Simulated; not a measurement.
Ligand exchange: CClF3 + GaH2(SH) → CHF3S + GaH2Cl

Species: CClF3 `FC(F)(F)Cl`, singlet; GaH2(SH), singlet; CHF3S (trifluoromethanethiol) `FC(F)(F)S`, singlet; GaH2Cl `[Cl][GaH2]`, singlet. The partners trade Cl for SH: C–Cl and Ga–SH bonds give way to C–SH and Ga–Cl.

Shapes, held fixed at every level: PBE0-D4/def2-TZVP. Programs: an electronic-structure code. The zero-point and thermal change to 298 K, harmonic and unscaled (PBE0-D4/def2-TZVP), is +0.4 kJ/mol.

```csv
level,kind,ΔH(298 K) (kJ/mol),less CCSD(T)/def2-TZVPP,core time (sum over the molecules)
HF/def2-SVP,Hartree–Fock,-47.8,-11.8,–
HF/def2-TZVPP,Hartree–Fock,-49.0,-13.0,–
PBE-D4/def2-TZVPP,GGA,-30.5,+5.5,9.8 s
r2SCAN-D4/def2-TZVPP,meta-GGA,-33.8,+2.2,19 s
B3LYP-D4/def2-TZVPP,global hybrid,-38.2,-2.2,15 s
B2PLYP/def2-TZVPP,double hybrid,-38.2,-2.2,19 s
CCSD(T)/def2-TZVPP,coupled cluster or CI,-36.0,0.0,1.8 min
```

The highest level, CCSD(T)/def2-TZVPP, gives ΔH(298 K) = -36.0 kJ/mol; the levels span -49.0 to -30.5. The column of differences is taken from that level and isn't an error. No measured value is set beside it here. Relativity is left out for Ga. Outer-core shells of Ga are correlated, in sets that cover them unevenly. Core time is wall time times threads, on shared x86 and Arm servers, and rough.

Run times: 28 timed runs behind this (inputs of 4 to 6 atoms) took 0.35 to 49 s of wall time each (median 1.9 s), on 2 to 4 threads of Arm Neoverse V2 (where recorded). For example: CCSD(T)/def2-SVP single point (4 runs), 0.35 to 1.9 s each; PBE0-D4/def2-TZVP vibrational analysis (4 runs), 6 to 49 s each. Each time covers all that its run computed. Some hosts were shared with other jobs. The program was a development build.
